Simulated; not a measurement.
`[BH2][SnH2][SiH2][SiH3]` + `O=CCO` → `BC(=O)CO` + `[SiH3][SiH2][SnH3]`  (formal exchange of groups at a B–Sn bond)

Computed with an electronic-structure code on PBE0-D4/def2-TZVP structures; ΔE is electronic, products minus reactants. CCSD(T)/CBS is the MP2 limit (def2-TZVPP, def2-QZVPP) plus CCSD(T) − MP2 in def2-TZVPP, frozen cores. DFT in def2-TZVPP. def2 core potentials past Kr. For Sn outer-core shells are correlated without core-valence functions, which leaves a few kJ/mol of doubt a bond. One conformer a species, not always the lowest. Close contacts that the SMILES don't draw, and that count in the energies: O···B 1.73 Å in `BC(=O)CO`.

`[BH2][SnH2][SiH2][SiH3]`:

```xyz
13

B     0.933   -2.051   -1.172
Sn    1.669    0.004   -0.696
Si   -0.412    1.427   -0.156
Si   -1.686    0.356    1.482
H     0.756   -2.847   -0.299
H     0.645   -2.356   -2.290
H     2.513    0.751   -1.983
H     2.682    0.049    0.681
H     0.003    2.780    0.306
H    -1.227    1.587   -1.392
H    -2.915    1.118    1.830
H    -0.874    0.169    2.713
H    -2.086   -0.987    0.977
```

`O=CCO`:

```xyz
8

O     0.679    0.565    1.481
C     0.561   -0.332    0.689
C    -0.264   -0.182   -0.551
O    -0.842    1.075   -0.646
H     1.058   -1.310    0.840
H     0.389   -0.395   -1.413
H    -1.025   -0.979   -0.542
H    -0.555    1.559    0.142
```

`BC(=O)CO`:

```xyz
10

B     0.986    0.710    0.039
C     0.589   -0.753   -0.484
O     1.065   -1.673   -1.087
C    -0.839   -0.664    0.085
O    -0.606    0.641    0.714
H     1.748    0.820    0.957
H     0.971    1.599   -0.773
H    -1.623   -0.607   -0.672
H    -1.097   -1.389    0.858
H    -1.193    1.317    0.363
```

`[SiH3][SiH2][SnH3]`:

```xyz
11

Si   -0.131    1.430    1.437
Si    0.997    0.211   -0.206
Sn   -0.560   -1.534   -1.254
H     0.750    2.453    2.062
H    -0.618    0.505    2.496
H    -1.305    2.114    0.830
H     2.173   -0.480    0.392
H     1.490    1.128   -1.271
H    -1.911   -0.772   -1.968
H    -1.129   -2.615   -0.061
H     0.243   -2.440   -2.459
```

(1) Is it downhill or uphill in electronic energy at CCSD(T)/CBS, and by how much? (Best estimate.)

(2) What do these levels give: LDA (SPW92), revPBE-D4, r2SCAN0-D4, PBE-QIDH, r2SCAN, PBE0, BHLYP, RPA@PBE/def2-TZVPP, MP2/def2-SVP, CCSD/def2-SVP, HF/def2-TZVPP, HF/CBS(def2)? (Best estimate.)

Largest T1 diagnostic among the species: 0.014.

Answers

(1) The program gave: Downhill: ΔE = -8.5 kJ/mol.

(2) The calculation gave: LDA (SPW92) -40.7, revPBE-D4 -21.6, r2SCAN0-D4 -17.1, PBE-QIDH -15.9, r2SCAN -20.5, PBE0 -18.7, BHLYP -9.8, RPA@PBE/def2-TZVPP -15.3, MP2/def2-SVP -27.7, CCSD/def2-SVP -21.7, HF/def2-TZVPP 6.6, HF/CBS(def2) 7.4 kJ/mol.

In def2-TZVPP, CCSD(T) changes the Hartree–Fock value by −20.0 kJ/mol (the triples alone add −3.5 kJ/mol) and MP2 changes it by −19.1 kJ/mol. From BLYP to BHLYP (50 % exact exchange), in def2-TZVPP and without D4, ΔE moves by +3.9 kJ/mol.

Wall times of runs on species here (8 to 13 atoms): revPBE-D4/def2-TZVPP single point (4 runs), 1.6 to 2.9 s each; PBE0-D4/def2-TZVPP single point (4 runs), 1.9 to 3.9 s each; r2SCAN0-D4/def2-TZVPP single point (4 runs), 3.6 to 7 s each; PBE0-D4/def2-TZVP relaxation (4 runs), 15 to 45 s each; MP2/def2-QZVPP single point (4 runs), 15 to 35 s each; CCSD(T)/def2-TZVPP single point (4 runs), 51 s to 3.9 min each. They ran on 2 to 4 threads of Arm Neoverse V1 or Arm Neoverse V2 (where recorded). Some hosts were shared, so the times are rough. The program was a development build.
